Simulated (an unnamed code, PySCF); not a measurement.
Species: NH4, net charge 0, doublet state. 
Geometry from a B3LYP-D3(BJ)/def2-TZVP (unnamed code) optimisation:
SMILES: N.[H]
```xyz
5

N      0.1718     0.2172     0.1794
H     -0.2917    -0.4540     0.7796
H     -0.5334     0.6893    -0.3733
H      0.7830    -0.2884    -0.4502
H     -1.1605    -1.4673    -1.2118
```
Charge 0, spin multiplicity 2.

Wanted: vertical electron affinity (to the singlet state of charge -1; a negative value means that the extra electron is unbound and the number depends on the basis; each state is the SCF solution reached for its spin; the molecule has degenerate orbitals, so one determinant may break the symmetry; for the singlet the Hartree-Fock reference is unstable and T1 is 0.020), in eV. Valence correlation only, unless marked. Open shells are spin-unrestricted. Spin-orbit coupling is left out. Non-relativistic. Anions need diffuse functions: aug- sets have them; def2-D sets add few. Basis-set limits of correlation are two-point, X^-3; Hartree-Fock from the larger set.

CCSD(T)/CBS(def2-TZVPPD,def2-QZVPPD) (unnamed code) gives 0.62 eV.

Q: Another calculation gave 0.69 eV. Which level was it?
A) M06-2X/def2-TZVPD (PySCF)
B) SVWN5/def2-TZVPD (unnamed code)
C) r2SCAN/def2-TZVPD (unnamed code)

A: B, SVWN5/def2-TZVPD (unnamed code). The others give 0.50 (M06-2X), 0.37 (r2SCAN) eV.
